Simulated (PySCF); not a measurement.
Screening by computed properties: pick the candidate that meets the target.

All species are isolated and taken at one optimised geometry (atoms past krypton carry core potentials, spin–orbit coupling is left out). Electronic properties by PySCF.

Dipoles, sizes and rotational constants follow the conformer. The torsions of the flexible species, by atom-mapped SMILES:
- `[CH3:1][c:2]1[n:3][nH:4][c:5]([CH:6]([CH3:7])[CH3:8])[n:9]1`: N4–C5–C6–C7 -125°
- `[CH3:1][CH2:2][c:3]1[n:4][n:5]([CH3:6])[n:7][c:8]1[CH3:9]`: C1–C2–C3–N4 -96°
- `[CH3:1][C:2]([CH3:3])([CH3:4])[c:5]1[cH:6][n:7][nH:8][n:9]1`: C1–C2–C5–C6 127°
- `[CH3:1][O:2][B:3]([CH3:4])[Cl:5]`: C1–O2–B3–C4 0°

Question: Wanted: smallest rotational constant between 0.9 GHz and 1.5 GHz (PBE0-D3(BJ)/def2-SVP) and electronic spatial extent ⟨r²⟩ about the centre of nuclear charge above 1300 bohr² (PBE0/def2-SVPD), at PBE0-D3(BJ)/def2-SVP geometries. Which candidate meets both?
A. `CC(C)(C)C1=NNN=C1`
B. `CC1=NNC(C(C)C)=N1`
C. `COB(C)Cl`
D. `CCc1nn(C)nc1C`

Answer: D. Computed values:
| species | smallest rotational constant | electronic spatial extent ⟨r²⟩ about the centre of nuclear charge |
| --- | --- | --- |
| CC1=NNC(C(C)C)=N1 | 0.874 GHz | 1388 bohr² |
| CCc1nn(C)nc1C | 0.930 GHz | 1332 bohr² |
| CC(C)(C)C1=NNN=C1 | 1.095 GHz | 1200 bohr² |
| COB(C)Cl | 1.853 GHz | 646 bohr² |

Question: Wanted: static isotropic polarisability below 92 au (PBE0/def2-SVPD) and HOMO energy below -7.4 eV (PBE0/def2-SVPD), at PBE0-D3(BJ)/def2-SVP geometries. Which candidate meets both?
A. `ClB(C)OC`
B. `Cc1n[nH]c(C(C)C)n1`
C. `CCc1nn(C)nc1C`
D. `[O+]#[C-]->[Ru+]1234(<-[C-]#[O+])(<-[cH]5[cH]->1[cH]->2[cH-]->3[cH]->45)[Si](F)(F)F`

Answer: A. Computed values:
```
                                                                            species  static isotropic polarisability  HOMO energy
                                                                           ClB(C)OC                          57.8 au     -8.62 eV
                                                                 Cc1n[nH]c(C(C)C)n1                          91.5 au     -7.19 eV
                                                                      CCc1nn(C)nc1C                          93.4 au     -6.91 eV
[O+]#[C-]->[Ru+]1234(<-[C-]#[O+])(<-[cH]5[cH]->1[cH]->2[cH-]->3[cH]->45)[Si](F)(F)F                         131.2 au     -7.53 eV
```

Wall time of the runs with 11 to 20 atoms in the input: PBE0-D3(BJ)/def2-SVP geometry optimisation (4 runs), 18 s to 4.3 min each on one thread; TDDFT PBE0/def2-SVPD (5 runs), 74 s to 9.6 min each on 1 to 2 threads. They ran on various AMD EPYC, Arm Neoverse and Intel Xeon processors (where recorded). This isn't a like-for-like benchmark. Some hosts were shared, so the times are rough.
